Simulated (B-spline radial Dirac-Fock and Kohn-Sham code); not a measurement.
# Binding energies of Np

System: the Np atom, 1s2 2s2 2p6 3s2 3p6 3d10 4s2 4p6 4d10 4f14 5s2 5p6 5d10 5f6 6s2 6p6 6d1 (not the ground configuration); nuclear rms radius 5.7436 fm (A = 237).

Calculated with a B-spline atomic structure program, using multi-electron Dirac-Fock with separately optimised hole states, Breit and Lamb-shift corrections added in first order. Correlation and solid-state effects are left out. Energies are counted from the vacuum level. Subshells whose hole state is unreliable or did not converge are left out.

All terms are in eV, carry their sign (relaxation lowers the binding energy) and add up to the binding energy; ⟨r⟩ is the mean radius of the orbital in the initial state.

```
subshell  −ε (Koopmans)  relaxation    Breit  self-energy  vacuum polarisation  binding energy  ⟨r⟩ (bohr)
       K       119534.7     -110.45  -498.38      -356.64                90.52        118659.7       0.013
      L1        22602.8      -68.39   -62.16       -58.72                14.39         22427.9       0.056
      L2        21776.6      -74.23  -102.87        -5.44                 1.75         21595.8       0.045
      L3        17733.0      -68.01   -54.50        -5.42                -0.42         17604.6       0.055
      M1         5806.7      -41.27   -12.36       -13.83                 3.37          5742.6       0.145
      M2         5431.7      -42.88   -20.85        -1.65                 0.46          5366.7       0.136
      M3         4487.8      -39.41   -10.29        -1.46                -0.13          4436.5       0.154
      M4         3898.3      -43.15    -9.12         0.85                -0.15          3846.7       0.133
      M5         3709.3      -42.01    -6.01         0.37                -0.13          3661.5       0.139
      N1         1530.4      -22.02    -2.87        -3.70                 0.91          1502.8       0.314
      N2         1359.7      -22.18    -4.93        -0.39                 0.12          1332.3       0.313
      N3         1109.2      -20.34    -2.09        -0.34                -0.04          1086.4       0.348
      N4          836.6      -20.62    -1.55         0.24                -0.04           814.6       0.345
      N5          790.4      -20.08    -0.80         0.12                -0.04           769.6       0.355
      N6          431.0      -20.93    -0.05         0.21                -0.03           410.2       0.344
      N7          419.0      -20.62     0.28         0.16                -0.03           398.8       0.349
      O1          351.0      -11.70    -0.66        -0.92                 0.23           338.0       0.658
      O2          281.9      -11.32    -1.08        -0.08                 0.03           269.5       0.684
      O3          222.3      -10.24    -0.40        -0.07                -0.01           211.5       0.760
      O4          117.9       -9.18    -0.21         0.05                -0.01           108.6       0.853
      O5          108.7       -8.78    -0.07         0.03                -0.01           99.93       0.881
      P1          54.26       -4.62    -0.14        -0.19                 0.05           49.36       1.493
      P2          32.72       -3.97    -0.18        -0.02                 0.01           28.55       1.665
      P3          22.87       -3.18    -0.06        -0.01                 0.00           19.61       1.925
    P4,5           2.07       -0.11    -0.01         0.00                 0.00            1.96       6.038
```

For the deepest level, K (1s), the Breit terms make up -0.420 % of the binding energy, QED -0.224 % and orbital relaxation -0.093 %.

Spin-orbit splittings: 2p 3991.2 eV, 3p 930.2 eV, 3d 185.2 eV, 4p 245.9 eV, 4d 45.08 eV, 4f 11.44 eV, 5p 57.92 eV, 5d 8.67 eV.
